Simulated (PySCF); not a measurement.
C2H8AlIO.
SMILES with atom numbers: `[CH3:1][O+:2]([CH3:3])[AlH2-:4][I:5]` (hydrogens: H6, H7, H8 on C1; H9, H10, H11 on C3; H12, H13 on Al4)

Computed by this run: PBE0-D3(BJ)/def2-SVP geometry optimisation, gas phase, def2 core potentials past Kr (PySCF 2.14.0); density fitting, grid level 1; the optimiser is geomeTRIC in internal coordinates, started from a GFN2-xTB structure with every atom displaced at random (about 0.01 Å).

The end geometry, which sets the zero of energy:
```
atom  x, y, z in Å
C1     -1.0683   -0.9016   -0.4824
O2     -0.2275   -0.0732    0.3174
C3     -0.6113    1.2999    0.3379
Al4     1.6873   -0.5183    0.4459
I5      2.4060    0.2057   -1.8873
H6     -2.1040   -0.8180   -0.1219
H7     -0.9998   -0.6018   -1.5398
H8     -0.7115   -1.9322   -0.3643
H9     -0.5176    1.7346   -0.6700
H10     0.0670    1.8141    1.0292
H11    -1.6473    1.3788    0.6992
H12     1.5960   -2.0948    0.6333
H13     2.1354    0.4816    1.5983
```

Question: These geometries come from the run, each turned onto the end geometry. Order them by energy, lowest first.
A.
```
atom  x, y, z in Å
C1     -1.1124   -0.9056   -0.4502
O2     -0.1682   -0.0080    0.1202
C3     -0.6083    1.3383    0.2310
Al4     1.7138   -0.5539    0.4604
I5      2.8128    0.3159   -1.6454
H6     -2.0115   -0.9517    0.1784
H7     -1.3742   -0.5840   -1.4670
H8     -0.6364   -1.9037   -0.4905
H9     -0.8343    1.7436   -0.7765
H10     0.1958    1.9196    0.6888
H11    -1.5053    1.3806    0.8675
H12     1.5540   -2.1446    0.5084
H13     1.9785    0.3282    1.7703
```
B.
```
atom  x, y, z in Å
C1     -1.1267   -0.9456   -0.4176
O2     -0.1518   -0.0699    0.0896
C3     -0.5657    1.2848    0.1829
Al4     1.7124   -0.4953    0.4258
I5      2.8980    0.4686   -1.5850
H6     -2.0219   -0.9261    0.2378
H7     -1.4400   -0.6048   -1.4229
H8     -0.6949   -1.9114   -0.4736
H9     -0.8001    1.6947   -0.7736
H10     0.2991    1.8354    0.6135
H11    -1.4117    1.3828    0.8722
H12     1.5000   -2.0370    0.4976
H13     1.8076    0.2987    1.7488
```
C.
```
atom  x, y, z in Å
C1     -1.1047   -0.9109   -0.4629
O2     -0.2114   -0.0809    0.2732
C3     -0.5886    1.2965    0.2730
Al4     1.6800   -0.5230    0.4834
I5      2.5372    0.3427   -1.7545
H6     -2.0955   -0.8890    0.0132
H7     -1.1706   -0.5622   -1.5042
H8     -0.6946   -1.9304   -0.4354
H9     -0.6222    1.6755   -0.7622
H10     0.1716    1.8425    0.8427
H11    -1.5695    1.4019    0.7597
H12     1.5787   -2.1111    0.5749
H13     2.0938    0.4230    1.6946
```
D.
```
atom  x, y, z in Å
C1     -1.1100   -0.9158   -0.4622
O2     -0.1894   -0.0594    0.2033
C3     -0.5912    1.3066    0.2501
Al4     1.6881   -0.5258    0.4860
I5      2.6517    0.3454   -1.7014
H6     -2.0633   -0.9258    0.0882
H7     -1.2711   -0.5647   -1.4933
H8     -0.6693   -1.9177   -0.4710
H9     -0.7129    1.6969   -0.7705
H10     0.2017    1.8622    0.7655
H11    -1.5330    1.3919    0.8131
H12     1.5447   -2.1081    0.5581
H13     2.0584    0.3890    1.7296
```
E.
```
atom  x, y, z in Å
C1     -1.0972   -0.9114   -0.4638
O2     -0.2258   -0.0825    0.3006
C3     -0.5903    1.2993    0.2904
Al4     1.6773   -0.5236    0.4718
I5      2.4838    0.3265   -1.7911
H6     -2.1066   -0.8715   -0.0308
H7     -1.1110   -0.5789   -1.5123
H8     -0.7020   -1.9373   -0.4046
H9     -0.5742    1.6840   -0.7446
H10     0.1492    1.8341    0.8962
H11    -1.5908    1.4105    0.7334
H12     1.5935   -2.1121    0.5795
H13     2.0984    0.4376    1.6708
```

Answer: E (0.006 eV), C (0.012 eV), D (0.021 eV), A (0.044 eV), B (0.181 eV).

In the order of the answer:

| step | E above end (eV) | largest force (eV/Å) | rms force component (eV/Å) | rms distance from end (Å) | rms bond change (Å) | bond most changed (Å) |
| --- | --- | --- | --- | --- | --- | --- |
| 7 | 0.006 | 0.24 | 0.066 | 0.094 | 0.004 | O2–Al4 -0.009 |
| 6 | 0.012 | 0.28 | 0.071 | 0.131 | 0.005 | O2–Al4 -0.016 |
| 5 | 0.021 | 0.21 | 0.048 | 0.195 | 0.005 | O2–Al4 -0.015 |
| 1 | 0.044 | 0.40 | 0.133 | 0.276 | 0.009 | O2–Al4 +0.019 |
| 0 | 0.181 | 1.77 | 0.543 | 0.336 | 0.025 | Al4–H13 -0.044 |

The cost below is that of the whole optimisation. Time: 1.9 min; peak memory 0.55 GiB. Hardware: one thread, Arm Neoverse V1 (aarch64), shared host.
